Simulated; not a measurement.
Coulomb parameter of the 5f shell of the protactinium ion Pa2+ in the model configuration [Rn] 5f0.5 6d1 7p1.5, as a second difference U = [E(n + 0.5) + E(n - 0.5) - 2 E(n)] / (0.5)^2 with all orbitals relaxed. "Bare": the charge of the atom changes with n. "Screened": the 7p shell takes up the change at fixed total charge, which measures U(5f,5f) + U(7p,7p) - 2 U(5f,7p). Method: scalar-relativistic Kohn-Sham, BLYP, spin-unpolarised, spherical densities, point nucleus; computed with a radial shooting solver on a logarithmic mesh with Libxc functionals.

case                  configuration  E - E(n) (eV)
start          [Rn] 5f0.5 6d1 7p1.5          0.000
bare +0.5        [Rn] 5f1 6d1 7p1.5        -10.418
bare -0.5            [Rn] 6d1 7p1.5         13.621
screened +0.5      [Rn] 5f1 6d1 7p1         -5.194
screened -0.5          [Rn] 6d1 7p2          6.447

U(bare) = 12.814 eV, U(screened by 7p) = 5.011 eV, against the Slater integral F0(5f,5f) = 17.785 eV with frozen orbitals.

Run times: 5 timed runs behind this took 0.21 to 0.22 s of wall time each (median 0.22 s), on one thread (processor not recorded).
